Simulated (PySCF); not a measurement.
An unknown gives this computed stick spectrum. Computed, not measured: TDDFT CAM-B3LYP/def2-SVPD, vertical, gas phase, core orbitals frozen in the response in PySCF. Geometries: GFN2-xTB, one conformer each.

| state | E (eV) | λ (nm) | f |
| --- | --- | --- | --- |
| S1 | 6.38 | 194.4 | 0.0046 |
| S2 | 6.76 | 183.4 | 0.0056 |
| S3 | 7.06 | 175.6 | 0.100 |
| S4 | 7.37 | 168.2 | 0.087 |
| S5 | 7.59 | 163.3 | 0.030 |
| S6 | 7.69 | 161.2 | 0.013 |
| S7 | 7.85 | 158.0 | 0.0017 |
| S8 | 7.92 | 156.5 | 0.050 |

Triplets computed (Tamm–Dancoff): 6.08, 6.34, 6.48 eV.

Orbital energies (eV): HOMO-3 -11.24, HOMO-2 -10.94, HOMO-1 -9.61, HOMO -8.60, LUMO 0.99, LUMO+1 1.11, LUMO+2 1.40.

**Question.** Which candidate is it? All have the formula C2H10FNSi2.
A. `NCC[SiH2][SiH2]F`
B. `C[SiH2]C[Si@H](N)F`
C. `CN[Si@@](C)(F)[SiH3]`
D. `C[Si@@](N)([SiH3])CF`

**Answer.** C. Its S1 lies at 6.38 eV; the nearest of the others has S1 at 6.12 eV. S1 is HOMO→LUMO+1 (67%), HOMO→LUMO+3 (9%), HOMO→LUMO+2 (9%). Löwdin shares by element: HOMO nitrogen 60%, carbon 13% or more, silicon 6% or more, hydrogen 6% or more; LUMO silicon 39%, carbon 13% or more, hydrogen 7% or more (atoms not listed hold the other 41%). At the same level the other candidates give, for their lowest levels:
- `C[Si@@](N)([SiH3])CF`: 6.12 eV (f 0.027); 6.84 eV (f 0.008); 7.07 eV (f 0.078); 7.10 eV (f 0.053); 7.57 eV (f 0.087); T1 5.69 eV; HOMO -8.66, LUMO 0.77 eV
- `C[SiH2]C[Si@H](N)F`: 6.82 eV (f 0.031); 7.43 eV (f 0.021); 7.98 eV (f 0.020); 8.16 eV (f 0.003); 8.35 eV (f 0.103); T1 6.43 eV; HOMO -9.13, LUMO 1.04 eV
- `NCC[SiH2][SiH2]F`: 6.76 eV (f 0.042); 7.08 eV (f 0.024); 7.14 eV (f 0.039); 7.60 eV (f 0.052); 7.78 eV (f 0.027); T1 6.19 eV; HOMO -9.05, LUMO 0.79 eV

The values belong to the conformer `[CH3:1][NH:2][Si@@:3]([CH3:4])([F:5])[SiH3:6]`: C1–N2–Si3–C4 -38°.

Without π bonds the low states are Rydberg-like; a valence basis with one diffuse set may place them up to an eV too high.

Cost: 4 timed runs behind this (TDDFT CAM-B3LYP/def2-SVPD; inputs of 16 atoms) took 50 to 79 s of wall time each, on one thread of Arm Neoverse N1 or Arm Neoverse V1. The hosts were shared with other jobs, which can slow a run.
